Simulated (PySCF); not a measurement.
CH9NSi3.
SMILES: `N1C[Si@@H]([SiH2]1)[SiH3]`

Theory: PBE0-D3(BJ)/def2-SVP geometry optimisation, gas phase (PySCF 2.14.0).

Take the most abundant isotopes and a rigid rotor. 

(1) What are A, B and C (GHz)?

(2) Classify the top.

(3) What does the inertial defect say?

(4) Give the other two planar moments, Paa and Pbb, and the rms extents of the mass along the axes.

(5) Give the coordinates in the principal-axis frame, origin at the centre of mass.

(6) Predict some low-J microwave lines.

(7) Estimate the classical rotational partition function at 100 K, 200 K and 298.15 K.

Results:

(1) Ia = 120.86, Ib = 355.92, Ic = 401.95 u·Å²; 505379 MHz·u·Å²/I gives 4181, 1420 and 1257 MHz, that is A = 4.1814, B = 1.4199, C = 1.2573 GHz.

(2) An asymmetric top. Ray's parameter κ = (2B − A − C)/(A − C) = -0.889; −1 is the prolate and +1 the oblate limit.

(3) Not planar: Δ = Ic − Ia − Ib = -74.84 u·Å². For a rigid frame Δ = −2 Σ m c², so Σ m c² = 37.42 u·Å² lies off the ab plane: 13.00 from hydrogen and 24.42 from heavier atoms. The atom farthest from that plane is 2.23 Å away.

(4) Paa = Σ m a² = (Ib + Ic − Ia)/2 = 318.50 and Pbb = Σ m b² = (Ia + Ic − Ib)/2 = 83.45 u·Å². With the mass M = 119.00 u, the rms extents √(P/M) along a, b and c are 1.64, 0.84, 0.56 Å.

(5) The sense of each axis is arbitrary; atoms in the order of the calculation.
```json
{"atom": "Si1", "mass (u)": "27.977", "a (Å)": "2.367", "b (Å)": "0.199", "c (Å)": "0.350"}
{"atom": "Si2", "mass (u)": "27.977", "a (Å)": "0.340", "b (Å)": "-0.165", "c (Å)": "-0.757"}
{"atom": "C3", "mass (u)": "12.000", "a (Å)": "-0.753", "b (Å)": "-1.527", "c (Å)": "0.082"}
{"atom": "N4", "mass (u)": "14.003", "a (Å)": "-1.796", "b (Å)": "-0.642", "c (Å)": "0.588"}
{"atom": "Si5", "mass (u)": "27.977", "a (Å)": "-1.528", "b (Å)": "0.990", "c (Å)": "0.037"}
{"atom": "H6", "mass (u)": "1.008", "a (Å)": "3.319", "b (Å)": "-0.936", "c (Å)": "0.134"}
{"atom": "H7", "mass (u)": "1.008", "a (Å)": "3.020", "b (Å)": "1.457", "c (Å)": "-0.128"}
{"atom": "H8", "mass (u)": "1.008", "a (Å)": "2.100", "b (Å)": "0.321", "c (Å)": "1.817"}
{"atom": "H9", "mass (u)": "1.008", "a (Å)": "0.541", "b (Å)": "-0.340", "c (Å)": "-2.230"}
{"atom": "H10", "mass (u)": "1.008", "a (Å)": "-1.113", "b (Å)": "-2.273", "c (Å)": "-0.652"}
{"atom": "H11", "mass (u)": "1.008", "a (Å)": "-0.221", "b (Å)": "-2.080", "c (Å)": "0.879"}
{"atom": "H12", "mass (u)": "1.008", "a (Å)": "-2.552", "b (Å)": "-1.041", "c (Å)": "1.133"}
{"atom": "H13", "mass (u)": "1.008", "a (Å)": "-2.534", "b (Å)": "1.542", "c (Å)": "-0.931"}
{"atom": "H14", "mass (u)": "1.008", "a (Å)": "-1.375", "b (Å)": "2.022", "c (Å)": "1.115"}
```

(6) The dipole components are |μa| = 0.53 D, |μb| = 0.87 D, |μc| = 0.23 D. The squared components, which scale the intensities, stand as 0.37 : 1.00 : 0.07 (a : b : c). Some of the stronger lines:

```csv
type,branch,"J(Ka,Kc)",MHz,lower level (cm⁻¹)
a,Q,"4(1,3) ← 4(1,4)",1625,0.960
b,R,"2(0,2) ← 1(1,1)",2586,0.181
b,R,"4(1,3) ← 3(2,2)",2975,0.915
b,R,"1(1,1) ← 0(0,0)",5439,0.000
a,R,"2(1,1) ← 1(1,0)",5517,0.187
b,Q,"3(2,1) ← 3(1,2)",8080,0.647
b,R,"4(0,4) ← 3(1,3)",8255,0.614
a,R,"3(1,2) ← 2(1,1)",8271,0.371
b,Q,"2(2,0) ← 2(1,1)",8291,0.371
b,Q,"4(2,3) ← 4(1,4)",9354,0.960
a,R,"4(2,3) ← 3(2,2)",10704,0.915
a,R,"4(3,2) ← 3(3,1)",10722,1.389
a,R,"4(2,2) ← 3(2,1)",10773,0.916
a,R,"4(1,3) ← 3(1,2)",11020,0.647
b,R,"2(2,1) ← 1(1,0)",13802,0.187
b,R,"2(2,0) ← 1(1,1)",13971,0.181
b,R,"3(2,2) ← 2(1,1)",16316,0.371
b,Q,"4(4,1) ← 4(3,2)",19887,1.747
b,R,"4(3,2) ← 3(2,1)",24906,0.916
b,R,"4(4,1) ← 3(3,0)",30610,1.389
b,R,"4(4,0) ← 3(3,1)",30610,1.389
```

(7) Point group C1, symmetry number σ = 1; q = (√π/σ)·√((kT/h)³/(ABC)), k/h = 20836.6 MHz/K: 61700 at 100 K, 175000 at 200 K, 318000 at 298.15 K.

No PBE0-D3(BJ)/def2-SVP frequencies stand behind this structure, so it isn't proved a minimum. Constants of a rigid frame at the computed geometry: no zero-point averaging, no centrifugal distortion. A rigid rotor knows nothing of internal rotation, which can split or shift real lines. Quadrupole hyperfine structure (14N) is left out.

Cost: a run of the PBE0-D3(BJ)/def2-SVP geometry optimisation behind this (14 atoms in its input) needed 97 s of wall time on one thread of Arm Neoverse V1, with a peak memory of 0.49 GiB. The host was shared with other jobs.
